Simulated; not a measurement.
All-electron atom: neutral einsteinium in [Rn] 5f11 7s2. Calculated with a radial shooting solver on a logarithmic mesh with Libxc functionals: Dirac Kohn-Sham, PBE, spin-unpolarised, spherical densities, finite nucleus; open shells fill j = l - 1/2 first; Fermi nuclear charge, rms radius 5.85 fm (estimated from 0.836 A^(1/3) + 0.57 fm).

Unscreened Slater integrals over Kohn-Sham orbitals (eV). Large and small components are both included.

| integral | value |
|---|---|
| F0(5f7/2,5f7/2) | 21.071 |
| F2(5f7/2,5f7/2) | 10.201 |
| F4(5f7/2,5f7/2) | 6.5935 |
| F6(5f7/2,5f7/2) | 4.8198 |
| F0(5f7/2,7s1/2) | 8.0639 |
| G3(5f7/2,7s1/2) | 0.43490 |
| F0(5f7/2,5f5/2) | 21.496 |
| F2(5f7/2,5f5/2) | 10.436 |
| F4(5f7/2,5f5/2) | 6.7551 |
| G2(5f7/2,5f5/2) | 10.419 |
| G4(5f7/2,5f5/2) | 6.7463 |
| G6(5f7/2,5f5/2) | 4.9354 |
| F0(5f7/2,6p3/2) | 16.236 |
| F2(5f7/2,6p3/2) | 6.8759 |
| G2(5f7/2,6p3/2) | 4.4561 |
| G4(5f7/2,6p3/2) | 3.2545 |
| F0(7s1/2,7s1/2) | 6.3040 |
| F0(7s1/2,5f5/2) | 8.0907 |
| G3(7s1/2,5f5/2) | 0.38918 |
| F0(7s1/2,6p3/2) | 7.8307 |
| G1(7s1/2,6p3/2) | 0.91775 |
| F0(5f5/2,5f5/2) | 21.942 |
| F2(5f5/2,5f5/2) | 10.695 |
| F4(5f5/2,5f5/2) | 6.9349 |
| F0(5f5/2,6p3/2) | 16.425 |
| F2(5f5/2,6p3/2) | 6.8235 |
| G2(5f5/2,6p3/2) | 4.2478 |
| G4(5f5/2,6p3/2) | 3.1306 |
| F0(6p3/2,6p3/2) | 14.263 |
| F2(6p3/2,6p3/2) | 7.7337 |

Time and hardware: the run behind this took 0.28 s on one thread (processor not recorded).
